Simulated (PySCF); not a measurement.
trisilane (H$_{8}$Si$_{3}$), singlet, at a GFN2-xTB geometry. Base run: MP2/6-31G** (PySCF).

PySCF was given this input:
```python
from pyscf import gto, scf, mp

mol = gto.M(
    atom='''
Si    1.84434748    0.77811444   -0.03231500
Si    0.16416537   -0.81270586   -0.09228709
Si   -1.99843538   -0.01529745    0.11893695
H     3.19901703    0.23312390   -0.14758428
H     1.70184530    1.75355602   -1.11706786
H     1.81606434    1.54371778    1.21735150
H     0.41379658   -1.82450880    0.94977864
H     0.27643206   -1.59248980   -1.33779706
H    -2.32028977    0.95246609   -0.93389650
H    -2.19373438    0.68155636    1.39358787
H    -3.03421581   -1.04897755    0.05493974
''',
    basis='6-31g**',
    verbose=4,
)

mf = scf.RHF(mol)
mf.kernel()

pt = mp.MP2(mf)
pt.kernel()
print('E(MP2) = %.10f' % pt.e_tot)
mf.analyze()
```

Each row names what was changed in the base input (with any setting that the change needs).

```
change                         ΔE vs base (eV)  SCF-reference <S^2>  SCF cycles  SCF-reference dipole (D)
-----------------------------  ---------------  -------------------  ----------  ------------------------
base                                      0.00                0.000           8                      0.14
charge = 2; multiplicity = 1             26.78                0.000          10                         -
charge = 1; multiplicity = 4             17.12                3.763          14                         -
reference = unrestricted                  0.00                0.000          10                      0.14
charge = 0; multiplicity = 5             13.49                6.015          15                      0.54
charge = -1; multiplicity = 2             2.13                0.764          13                         -
charge = 0; multiplicity = 3              6.66                2.013          13                      0.01
charge = 1; multiplicity = 2             10.18                0.786          12                         -
```

Open shells are given as the SCF converged; they aren't shown to be the lowest states, and a large step between rows can be another state.

All states are at the same geometry, so the differences are vertical. Another spin state of an ion may lie lower. Anions depend strongly on diffuse functions, and one that lies above the neutral species isn't bound at this level. A row whose <S^2> is well above S(S+1) is a mixture of spin states.
